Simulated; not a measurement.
Harmonic frequencies (cm⁻¹) at PBE0-D4/def2-TZVP from the program: 184, 230, 326, 508, 522, 536, 567, 722, 805, 812, 1154, 1215, 1278, 1310, 1644.

(1) Which molecule is it?
A. `C=C(C)F`
B. `FC1(F)OC1(F)F`
C. `O=C(F)C(F)(F)F`
D. `CC(F)=C(F)F`

Results:

(1) B.

Wall-clock times of runs on species here: PBE0-D4/def2-TZVP vibrational analysis (4 runs), 30 s to 1.9 min each. They ran on 4 threads of various Arm Neoverse and Intel Xeon processors. Shared hosts; development build.
